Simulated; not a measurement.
Caution, from a PySCF single point (B3LYP-D3(BJ)/def2-TZVPD) at this geometry: the highest occupied level lies above zero, so the state may not be bound. This singlet lies 0.12 eV below the relaxed triplet at the level frozen-core CCSD(T)/aug-cc-pVDZ // B3LYP-D3(BJ)/def2-TZVPD (unnamed code); other levels give the other order.

Species: CH₂BO₂, SMILES `O=C[B-]O` (singlet; the order of the spin states depends on the level; O–C–B–O torsion -102°, C–B–O–H torsion -175°) (charge -1, multiplicity 1).

Q: Give a relaxed geometry from B3LYP-D3(BJ)/def2-TZVPD in the unnamed code.

A: One answer among several that fit: the end point of this relaxation, one of several conformers (outside a Z-matrix the atoms follow the SMILES, hydrogens last).
Z-matrix (Å, degrees):
```
B
O 1 1.3902
H 2 0.9563 1 108.65
C 1 1.5321 2 122.43 3 -175.48
O 4 1.2492 1 132.29 2 -102.47
H 4 1.1393 5 116.99 1 164.92
```
